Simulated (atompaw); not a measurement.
## Logarithmic derivatives: F (Z = 9), PAW (atompaw)

* Element: fluorine (F)
* Generator: atompaw 4.2.0.5
* Type: PAW
* Functional: LDA (PW92)
* Relativity: scalar-relativistic
* Frozen core: [He]
* Valence charge: 7
* Reference configuration: 2s2 2p5
* Partial waves: 2s (bound): rc 0.90 bohr; 2s channel at -1.2 Ry: rc 0.90 bohr; 2p (bound): rc 1.95 bohr; 2p channel at -0.35 Ry: rc 1.95 bohr
* Local potential: vpsmatchnc scheme with l = 2 at -0.5 Ry, radius 1.40 bohr
* Core correction: smooth core density matched at 1.70 bohr
* Augmentation charge: sinc compensation charge, radius 1.75 bohr; PAW radius 1.95 bohr; waves and projectors: custom polynom2 7 10 vanderbiltortho

The phase is arctan(r·u′/u) with u = r·R(r), unwrapped; energies in Ry, scanned from -4 to 5 Ry. A pole is an energy at which the radial function vanishes at the test radius. The pseudo phase is shifted by a multiple of π to meet the all-electron one at the reference energy, and phase errors are pseudo minus all-electron; the curves can meet again beyond the range given. Levels narrower than the energy grid can be missing from the lists of poles.

Question: For each channel, where are the poles, and over which energies does the pseudopotential scatter like the atom?

Answer:

```
channel  radius (bohr)  reference energy (Ry)  poles, all-electron  poles, pseudo  unbroken range about the reference energy with phases within 0.05 rad  phase error 1 Ry above the reference energy (rad)
      s           1.95                  -2.18                -1.82          -1.82                                                        the whole range                                             +0.000
      p           1.95                  -0.83                -0.39          -0.39                                                        the whole range                                             +0.000
```

Phases in the s channel:

```
E (Ry)  all-electron  pseudo
 -4.00         1.252   1.252
 -3.76         1.229   1.229
 -3.52         1.198   1.198
 -3.28         1.153   1.153
 -3.04         1.081   1.081
 -2.80         0.937   0.937
 -2.56         0.527   0.527
 -2.32        -0.696  -0.696
 -2.08        -1.361  -1.361
 -1.84        -1.563  -1.563
 -1.60        -1.657  -1.657
 -1.36        -1.716  -1.716
 -1.12        -1.758  -1.758
 -0.88        -1.793  -1.793
 -0.64        -1.825  -1.825
 -0.40        -1.856  -1.856
 -0.16        -1.887  -1.887
  0.08        -1.921  -1.921
  0.32        -1.958  -1.958
  0.56        -2.001  -2.001
  0.80        -2.052  -2.052
  1.04        -2.114  -2.114
  1.28        -2.192  -2.192
  1.52        -2.293  -2.293
  1.76        -2.428  -2.427
  2.00        -2.608  -2.608
  2.24        -2.848  -2.847
  2.48        -3.140  -3.139
  2.72        -3.447  -3.447
  2.96        -3.720  -3.720
  3.20        -3.934  -3.933
  3.44        -4.093  -4.093
  3.68        -4.211  -4.211
  3.92        -4.300  -4.300
  4.16        -4.370  -4.369
  4.40        -4.424  -4.424
  4.64        -4.469  -4.468
  4.88        -4.505  -4.505
```

The atompaw run behind this took 1.3 s (wall time) on one thread (processor not recorded).
